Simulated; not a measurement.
Calculated with an electronic-structure code (gas phase, PBE0-D4/def2-TZVP geometries, no zero-point term in ΔE). CCSD(T)/CBS adds triple-zeta CCSD(T) − MP2 to the extrapolated MP2 energy (def2 sets, frozen cores). This one scheme is used for every species. DFT in def2-TZVPP. B3LYP here is the variant with VWN-RPA as its local correlation; programs differ in this. Each species was taken in one conformer, which may not be the lowest.

`O[SiH2][SiH](F)F` + `NCS` → `NCS[SiH2]O` + `F[SiH2]F`  (cleavage of the Si–Si bond)

`O[SiH2][SiH](F)F`:

Cartesian coordinates in Å:
```
O 1.822 0.961 -0.013
Si 0.738 -0.018 -0.778
Si -1.120 -0.471 0.596
F -1.628 0.921 1.196
F -0.706 -1.377 1.839
H 1.500 1.784 0.359
H 1.461 -1.268 -1.111
H 0.218 0.591 -2.037
H -2.285 -1.123 -0.051
```

`NCS`:

```xyz
8

N    -1.093   -0.317   -0.036
C     0.123    0.386    0.303
S     1.510   -0.732    0.625
H    -1.862    0.336   -0.136
H    -0.992   -0.815   -0.911
H    -0.030    0.916    1.245
H     0.464    1.124   -0.434
H     1.880   -0.897   -0.655
```

`NCS[SiH2]O`:

Cartesian coordinates in Å:
```
N -0.168 2.379 0.871
C 0.252 1.089 0.443
S -1.165 -0.036 -0.027
Si -0.118 -1.590 -1.011
O 0.849 -2.481 -0.019
H -0.689 2.863 0.152
H -0.740 2.334 1.704
H 0.810 0.598 1.239
H 0.896 1.178 -0.433
H -1.178 -2.414 -1.648
H 0.822 -1.030 -2.010
H 0.429 -2.890 0.740
```

`F[SiH2]F`:

```xyz
5

F     1.455    0.284   -0.468
Si   -0.041   -0.013   -0.033
F    -0.131    0.137    1.543
H    -0.918    0.999   -0.651
H    -0.365   -1.406   -0.390
```

Problem. Is it downhill or uphill in electronic energy at CCSD(T)/CBS, and by how much? (An estimate is asked.)

Solution. The program gave: Downhill: ΔE = -104.4 kJ/mol.

Problem. What do these levels give: r2SCAN-D4, B3LYP-D4, B2PLYP, r2SCAN, B3LYP, MP2/def2-TZVPP, SCS-MP2/def2-TZVPP, HF/def2-QZVPP, SCS-MP2/def2-QZVPP, HF/CBS(def2), MP2/CBS(def2), CCSD/CBS(def2)? (Estimate.)

Solution. Computed: r2SCAN-D4 -105.6, B3LYP-D4 -99.9, B2PLYP -104.4, r2SCAN -105.0, B3LYP -97.3, MP2/def2-TZVPP -115.6, SCS-MP2/def2-TZVPP -110.6, HF/def2-QZVPP -103.8, SCS-MP2/def2-QZVPP -111.0, HF/CBS(def2) -103.7, MP2/CBS(def2) -116.2, CCSD/CBS(def2) -102.1 kJ/mol.

Largest T1 diagnostic among the species: 0.012.

From PBE to PBE0 (25 % exact exchange), in def2-TZVPP and without D4, ΔE moves by −3.1 kJ/mol.

Wall times of runs on species here (5 to 12 atoms): PBE0-D4/def2-TZVPP single point (4 runs), 0.6 to 1.9 s each on 2 to 4 threads; r2SCAN-D4/def2-TZVPP single point (4 runs), 1.1 to 3.3 s each on 2 to 4 threads; CCSD(T)/def2-QZVPP single point, 11 s on 4 threads; MP2/def2-QZVPP single point (3 runs), 8.5 to 14 s each on 2 to 4 threads; CCSD(T)/def2-TZVPP single point (4 runs), 1.7 to 51 s each on 2 to 4 threads; PBE0-D4/def2-TZVP vibrational analysis (3 runs), 4.1 to 96 s each on 2 to 4 threads. They ran on Arm Neoverse V2 or Intel Xeon 6975P-C. The hosts were shared with other jobs. The program was a development build.
